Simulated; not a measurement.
Molecule: C$_{6}$H$_{7}$N, charge 0, multiplicity 1. 
Geometry from a B3LYP-D3(BJ)/def2-TZVP optimisation:
SMILES: Cc1cccnc1
```xyz
14

C     -2.3183     0.5908     0.0595
C     -0.8602     0.2316     0.0234
C      0.1377     1.1989     0.1252
C      1.4685     0.8144     0.0863
C      1.7676    -0.5362    -0.0543
N      0.8327    -1.4784    -0.1535
C     -0.4416    -1.0912    -0.1142
H     -2.5777     1.2718    -0.7543
H     -2.5793     1.0892     0.9959
H     -2.9442    -0.2967    -0.0336
H     -0.1282     2.2441     0.2340
H      2.2633     1.5446     0.1632
H      2.7983    -0.8727    -0.0885
H     -1.1827    -1.8810    -0.1973
```

Computed values are from the program. Cores are frozen in the correlated levels unless marked. UHF or UKS for open shells. Spin-orbit coupling is left out. No relativistic terms. CBS marks a two-point X^-3 extrapolation of the correlation energy; Hartree-Fock from the larger set.

The Hartree-Fock reference is unstable (checked in the largest basis), which strains HF and MP2. 

Problem. What is the T1 diagnostic at CCSD/cc-pVQZ?

Solution. 0.011.

Problem. What is the total energy at CCSD(T)/CBS(cc-pVTZ,cc-pVQZ)?

Solution. -287.2052 Eh.

Problem. What is the dipole moment at CCSD(T)/aug-cc-pVDZ?

Solution. 2.48 D.

Problem. What is the atomisation energy De at CCSD(T)/CBS(cc-pVTZ,cc-pVQZ)?

Solution. 1530.3 kcal/mol.
